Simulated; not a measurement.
Species: CH3F3GeO, net charge 0, singlet state. 
Coordinates optimised at B3LYP-D3(BJ)/def2-TZVP:
```
O
C 1 1.4379
H 2 1.0880 1 106.28
H 2 1.0915 3 109.22 1 -120.00
H 2 1.0915 3 109.22 4 -120.00
Ge 1 1.7327 2 120.82 3 -180.00
F 6 1.7060 1 108.72 2 180.00
F 6 1.7163 7 108.32 1 122.70
F 6 1.7163 7 108.32 8 114.60
```
Charge 0, spin multiplicity 1.

Basis-set convergence of Hartree-Fock and CCSD(T) correlation energies (hartree) with the program. Valence correlation only, unless marked. Spin-orbit coupling is left out. The frozen core is the preceding noble-gas configuration, with the filled d and f shells of earlier blocks. Non-relativistic.

| basis | functions | E(HF) | E(corr, CCSD(T)) |
|---|---|---|---|
| cc-pVDZ | 112 | -2488.26611 | -1.02522 |
| cc-pVTZ | 235 | -2488.50217 | -1.33368 |
| cc-pVQZ | 433 | -2488.54545 | -1.44066 |

Extrapolating the two largest sets (X = 3 and 4) as X^-3: E(corr) = (64·(-1.44066) - 27·(-1.33368))/37 = -1.5187 Eh, an estimate of the basis-set limit. The largest set recovers 94.9 % of it, the smallest 67.5 %.
